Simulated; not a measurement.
Telling isomers of CH3F3SSi apart by their spectra

These gas-phase data were calculated for one isomer of CH3F3SSi at PBE0-D4/def2-SVP (harmonic, unscaled wavenumbers; equilibrium rotational constants with average atomic masses):

| Property | Result |
| --- | --- |
| rotational constants | 3.764, 1.371, 1.365 GHz |
| all wavenumbers above 1500 cm⁻¹ | 3157, 3088, 2714 |

Candidates:

(1) `FCS[SiH](F)F`, a singlet
(2) `CS[Si](F)(F)F`, a singlet
(3) `F[Si](F)(F)CS`, a singlet

Problem. Which candidate do the data belong to?

Solution. Candidate (3). The band at 2714 cm⁻¹ lies where the S–H stretch is expected; (1), (2) have no mode between 2500 and 2800 cm⁻¹.

The same quantities for all candidates:

```tsv
	rotational constants (GHz)	wavenumbers above 1500 cm⁻¹	E above the lowest, PBE0-D4/def2-SVP (kcal/mol)
(1)	3.035, 1.648, 1.518	3174, 3092, 2326	49.9
(2)	3.258, 1.736, 1.58	3205, 3202, 3080	0.0
(3)	3.764, 1.371, 1.365	3157, 3088, 2714	12.0
```

Harmonic stretches to hydrogen usually lie a few per cent above observed fundamentals. Each candidate is one conformer. Programs: an electronic-structure code.

Cost: 6 timed runs behind this (inputs of 9 atoms) took 11 to 83 s of wall time each (median 51 s), on 2 threads of Arm Neoverse V2. Launch command: `dft run input.yaml --threads 2 --pin off --max-ram 5220MiB --events-out events.jsonl --progress --plain --runs-dir runs`. The hosts were shared, so the times are rough. The program was a development build.
